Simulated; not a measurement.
Reactions of `OB(O[SiH3])O[SiH3]`.

Calculated with an electronic-structure code (gas phase, PBE0-D4/def2-TZVP geometries, no zero-point term in ΔE). CCSD(T)/CBS is the MP2 limit (def2-TZVPP, def2-QZVPP) plus CCSD(T) − MP2 in def2-TZVPP, frozen cores. This one scheme is used for every species, atoms too. For atomizations the MP2-based limit and the directly extrapolated one differ by several kJ/mol either way, and by 10 to 25 for some Ge, Se and Sn compounds, so smaller differences from it don't rank the levels. Functionals use def2-TZVPP. Open shells (•) are unrestricted, without spin–orbit coupling. Spin–orbit coupling would lower the free atoms: a little for B, O, Si. def2 core potentials past Kr. Bonds to Br, Ge, In, W are less sure, by a few kJ/mol each and by 10 to 20 or more in all where they break to atoms, as the def2 sets lack core-valence functions. Scalar relativity is left out up to krypton. Each species was taken in one conformer, which may not be the lowest.

| reaction | B2PLYP (kJ/mol) | CCSD/CBS(def2) (kJ/mol) | PBE0-D4 (kJ/mol) | CCSD(T)/CBS(def2) (kJ/mol) |
| --- | --- | --- | --- | --- |
| `OB(O[SiH3])O[SiH3]` + `N=CO` → `O/C=N/[SiH3]` + `OB(O)O[SiH3]` | 40 | 44 | 36 | 43 |
| `OB(O[SiH3])O[SiH3]` + `SB(S)S` → `[SiH3]OB(S)O[SiH3]` + `OB(S)S` | 25 | 26 | 23 | 26 |
| `OB(O[SiH3])O[SiH3]` + H–F → `OB(F)O[SiH3]` + `O[SiH3]` | -16 | -8 | -11 | -7 |
| `OB(O[SiH3])O[SiH3]` + `[O]=[W]([OH])([OH])([Cl])[Cl]` → `[SiH3]OB(Cl)O[SiH3]` + `[O]=[W]([OH])([OH])([OH])[Cl]` | 84 | 79 | 83 | 78 |
| `OB(O[SiH3])O[SiH3]` + `C[CH2][GeH]([F])[Cl]` → `CCB(O)O[SiH3]` + `[F][GeH]([Cl])[O][SiH3]` | 71 | 74 | 73 | 73 |
| `OB(O[SiH3])O[SiH3]` + `BOC=C` → `BOC(=C)[SiH3]` + `OB(O)O[SiH3]` | 103 | 102 | 89 | 98 |
| `OB(O[SiH3])O[SiH3]` + H–F → `FB(O[SiH3])O[SiH3]` + H₂O | -14 | -11 | -10 | -10 |
| `OB(O[SiH3])O[SiH3]` + `[OH][InH][Cl]` → `[SiH3][O][InH][Cl]` + `OB(O)O[SiH3]` | -11 | -13 | -11 | -12 |
| `OB(O[SiH3])O[SiH3]` + HBr → `OB(Br)O[SiH3]` + `O[SiH3]` | 54 | 54 | 49 | 51 |
| `OB(O[SiH3])O[SiH3]` → B• + 7 H• + 3 O• + 2 Si• | 4954 | 4956 | 4939 | 5016 |

Largest T1 diagnostic: 0.022, for `[O]=[W]([OH])([OH])([OH])[Cl]`.

Wall-clock times of runs on species here (2 to 15 atoms): PBE0-D4/def2-TZVPP single point (24 runs), 0.15 to 22 s each on 2 to 4 threads, plus one NVIDIA H100 GPU for 2 of the runs; PBE0-D4/def2-TZVP vibrational analysis (18 runs), 0.8 s to 5 min each on 2 to 4 threads, plus one NVIDIA H100 GPU for one of the runs. They ran on various AMD EPYC, Arm Neoverse and Intel Xeon processors (where recorded). Some hosts and some GPUs were shared, so the times are rough. The program was a development build.
